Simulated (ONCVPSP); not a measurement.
# platinum (Pt) ONCV: all-electron and pseudo phase curves

```json
{"Element": "Pt (Z = 78)", "Generator": "ONCVPSP 4.0.1", "Type": "optimised norm-conserving Vanderbilt (ONCV)", "Functional": "LDA (Perdew-Wang 92)", "Relativity": "scalar-relativistic", "Frozen core": "[Kr] 4d10 4f14 5s2", "Valence charge": "16", "Reference configuration": "5p6 5d9 6s1", "Partial waves": "6s: rc 1.80 bohr, ncon 3, nbas 6, qcut 3.4 1/bohr, 1 projector; 5p: rc 1.45 bohr, ncon 4, nbas 7, qcut 9.7 1/bohr, 3 projectors, debl 2.1 Ha; 5d: rc 1.75 bohr, ncon 4, nbas 9, qcut 9.3 1/bohr, 1 projector", "Local potential": "polynomial inside 1.05 bohr (lpopt 5, dvloc0 0 Ha)", "Core correction": "polynomial model core, fcfact 0.45"}
```

The phase is arctan(r·R′/R) of the radial function R(r), unwrapped; energies in Ha, scanned from -4 to 5 Ha. A pole is an energy at which the radial function vanishes at the test radius. The pseudo phase is shifted by a multiple of π to meet the all-electron one at the reference energy, and phase errors are pseudo minus all-electron; the curves can meet again beyond the range given. Levels narrower than the energy grid can be missing from the lists of poles.

**Question.** For each channel, where are the poles, and over which energies does the pseudopotential scatter like the atom?

**Answer.**

```
channel  radius (bohr)  reference energy (Ha)  poles, all-electron  poles, pseudo  unbroken range about the reference energy with phases within 0.05 rad  phase error 1 Ha above the reference energy (rad)
      s           1.83                  -0.22          -3.62, 4.19    -0.07, 4.41                                                           -0.7 to -0.1                                             -3.007
      p           1.48                  -2.07                -0.78          -0.78                                                        the whole range                                             -0.000
      d           1.78                  -0.23                 0.91           0.89                                                              below 2.5                                             -0.003
```

Note: ghosts flagged at negative energy: s at -328.0 eV, s at -1.97 eV; GHOST(+) flagged for p at 570.5 eV. A true bound ghost makes a file unfit for plane-wave use.

Phases in the p channel:

```
E (Ha)  all-electron  pseudo
 -3.98         0.865   0.865
 -3.50         0.513   0.513
 -3.02        -0.224  -0.224
 -2.54        -0.932  -0.932
 -2.06        -1.264  -1.264
 -1.58        -1.426  -1.426
 -1.10        -1.524  -1.524
 -0.62        -1.592  -1.592
 -0.14        -1.646  -1.646
  0.34        -1.695  -1.695
  0.82        -1.743  -1.743
  1.30        -1.796  -1.796
  1.78        -1.858  -1.858
  2.26        -1.938  -1.938
  2.74        -2.054  -2.053
  3.22        -2.236  -2.236
  3.70        -2.554  -2.554
  4.18        -3.081  -3.080
  4.66        -3.648  -3.648
```

Cost: the ONCVPSP run behind this needed 3.6 s on one thread (processor not recorded).
